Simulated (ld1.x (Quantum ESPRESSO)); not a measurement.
Pseudopotential generation for radon: TM, PBE, scalar-relativistic.

ld1.x (Quantum ESPRESSO) 7.5 input, shortened:

```
&input
   title='Rn', zed=86., rel=1, dft='PBE', iswitch=3,
   config='[Xe] 4f14 5d10 6s2 6p6'
 /
 &inputp
   pseudotype=2, tm=.true., lloc=0,
   nlcc=.true.
 /
3
6P  2  1   6.00   0.00  1.85  1.85  0.0
5D  3  2  10.00   0.00  1.00  1.00  0.0
6S  1  0   2.00   0.00  1.50  1.50  0.0
 &test
   configts(1)='5d10 6s2 6p6'
 /
```

All-electron outer shells of the reference configuration (PBE, scalar-relativistic, ld1.x):

```tsv
shell	level (eV)	outermost node (bohr)	outermost maximum (bohr)
5s	-201.65	0.42	0.72
5p	-127.78	0.45	0.81
5d	-46.27	0.48	0.94
6s	-21.88	0.90	1.64
6p	-7.71	1.04	2.06
```

Calculated quality:

```json
{
 "Cutoffs needed": "110 Ry and 180 Ry (the cutoffs (Ry, on a coarse ladder) from which the occupation-weighted sum of valence levels, in a spherical-Bessel basis at the reference potential, stays within 10 and 1 mRy of its value at 400 Ry)",
 "Ghost test": "no extra level below or beside the all-electron valence levels (p, d, s, f tested) (spherical-Bessel basis up to 400 Ry, 20 bohr box)",
 "Largest excitation error": "-216 meV (all-electron minus pseudo) for 5d9 6s2 6p6, out of 7 test configurations"
}
```

Generation and tests took about 1.4 s on one core of a shared server CPU.
